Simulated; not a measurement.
Nd XI, 50 electrons, occupied as [Ar] 3d10 4s2 4p5 4d10 5s2 5p3 (not the ground configuration).

Method: scalar-relativistic Kohn-Sham, PBEsol, spin-polarised, spherical densities, finite nucleus; open shells are filled with parallel spins first (spin-orbit coupling, left out, can overturn this in heavy ions); Fermi nuclear charge, rms radius 4.9123 fm; computed with a radial shooting solver on a logarithmic mesh with Libxc functionals.

Energy parts (hartree):
| part | energy |
|---|---|
| total | -9584.3746 |
| kinetic | 10201.7724 |
| electron-nucleus | -22929.6829 |
| Hartree | 3354.7975 |
| exchange-correlation | -211.2615 |

Orbitals (lengths in bohr, moments of r in powers of bohr; <r^-3> diverges for s and p1/2; r(90%) holds 90 % of the orbital's charge):
orbital  occ.  eigenvalue (hartree)      <r>  <r^-3>  r(90%)  <1/r>
1s up       1             -1601.460  0.02364       -  0.0427  66.02
1s down     1             -1601.428  0.02364       -  0.0427  66.02
2s up       1             -265.1711   0.1010       -   0.156  15.25
2s down     1             -265.1526   0.1010       -   0.156  15.25
2p up       3             -237.8742  0.08882    9011   0.145  14.38
2p down     3             -237.8459  0.08882    9010   0.145  14.38
3s up       1             -63.31775   0.2663       -   0.391  5.562
3s down     1             -63.29032   0.2663       -   0.391  5.562
3p up       3             -54.70630   0.2644    1836   0.396  5.257
3p down     3             -54.67543   0.2644    1836   0.396  5.257
3d up       5             -42.74195   0.2416   250.5   0.377  4.988
3d down     5             -42.71205   0.2416   250.6   0.377  4.988
4s up       1             -18.08723   0.5956       -   0.852  2.380
4s down     1             -18.00607   0.5956       -   0.852  2.380
4p up       3             -15.19530   0.6254   427.0   0.905  2.210
4p down     2             -15.11437   0.6252   426.6   0.904  2.210
4d up       5             -11.06879   0.6687   50.50   0.993  1.976
4d down     5             -10.98656   0.6675   50.60   0.990  1.979
5s up       1              -6.93690    1.238       -    1.73  1.094
5s down     1              -6.76969    1.236       -    1.74  1.100
5p up       3              -5.98907    1.335   105.1    1.88  1.005
5p down     0              -5.81841    1.338   105.7    1.89  1.005

The highest occupied level is 5p up at -162.97 eV. The density falls to 0.001 e/bohr^3 at r = 2.60 bohr. The spin density at the nucleus is -6.670 e/bohr^3 (1s -5.039, 2s 1.083, 3s 0.945, 4s 1.471, 5s -5.129).

Run time: the run behind this took 0.29 s (wall time) on one thread (processor not recorded).
